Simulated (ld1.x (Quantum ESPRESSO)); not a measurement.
# Scattering properties, PAW potential for lithium

lithium (Li), PAW, made with ld1.x (Quantum ESPRESSO) 7.5 (PBE, non-relativistic). Core none, reference 1s2 2s1 2p0. Waves: 1s (bound): rcut 0.90, rcutus 1.20 bohr; 2s (bound): rcut 0.90, rcutus 1.20 bohr; 2p (bound, empty): rcut 3.15, rcutus 4.20 bohr; 2p channel at 3.25 Ry: rcut 3.15, rcutus 4.20 bohr. Local part: all-electron potential smoothed inside 2.50 bohr (lloc = -1). Core correction: none. Augmentation charge: PSQ, inside the norm-conserving radii.

The phase is arctan(r·u′/u) with u = r·R(r), unwrapped; energies in Ry, scanned from -6 to 5 Ry. A pole is an energy at which the radial function vanishes at the test radius. The pseudo phase is shifted by a multiple of π to meet the all-electron one at the reference energy, and phase errors are pseudo minus all-electron; the curves can meet again beyond the range given. Levels narrower than the energy grid can be missing from the lists of poles.

```tsv
channel	radius (bohr)	reference energy (Ry)	poles, all-electron	poles, pseudo	unbroken range about the reference energy with phases within 0.05 rad	phase error 1 Ry above the reference energy (rad)
s	4.57	-0.21	0.07, 1.95, 4.95	0.07, 1.95, 4.98	the whole range	-0.001
p	4.57	-0.08	0.24, 1.80, 4.39	0.27, 2.08, 4.62	below 0.4	+1.205
```

Phases in the p channel:

```json
{"E (Ry)": "-6.00", "all-electron": "1.480", "pseudo": "1.480"}
{"E (Ry)": "-5.48", "all-electron": "1.476", "pseudo": "1.476"}
{"E (Ry)": "-4.96", "all-electron": "1.471", "pseudo": "1.471"}
{"E (Ry)": "-4.44", "all-electron": "1.465", "pseudo": "1.465"}
{"E (Ry)": "-3.92", "all-electron": "1.458", "pseudo": "1.458"}
{"E (Ry)": "-3.40", "all-electron": "1.450", "pseudo": "1.450"}
{"E (Ry)": "-2.88", "all-electron": "1.438", "pseudo": "1.439"}
{"E (Ry)": "-2.36", "all-electron": "1.424", "pseudo": "1.424"}
{"E (Ry)": "-1.84", "all-electron": "1.402", "pseudo": "1.403"}
{"E (Ry)": "-1.32", "all-electron": "1.368", "pseudo": "1.369"}
{"E (Ry)": "-0.80", "all-electron": "1.296", "pseudo": "1.299"}
{"E (Ry)": "-0.28", "all-electron": "0.946", "pseudo": "0.953"}
{"E (Ry)": "0.24", "all-electron": "-1.568", "pseudo": "-1.543"}
{"E (Ry)": "0.76", "all-electron": "-2.195", "pseudo": "-1.877"}
{"E (Ry)": "1.28", "all-electron": "-4.506", "pseudo": "-3.966"}
{"E (Ry)": "1.80", "all-electron": "-4.713", "pseudo": "-4.622"}
{"E (Ry)": "2.32", "all-electron": "-4.840", "pseudo": "-4.781"}
{"E (Ry)": "2.84", "all-electron": "-5.394", "pseudo": "-5.260"}
{"E (Ry)": "3.36", "all-electron": "-7.625", "pseudo": "-7.623"}
{"E (Ry)": "3.88", "all-electron": "-7.790", "pseudo": "-7.779"}
{"E (Ry)": "4.40", "all-electron": "-7.854", "pseudo": "-7.836"}
{"E (Ry)": "4.92", "all-electron": "-7.909", "pseudo": "-7.876"}
```

The calculation behind this needed 2.5 s on one thread (processor not recorded).
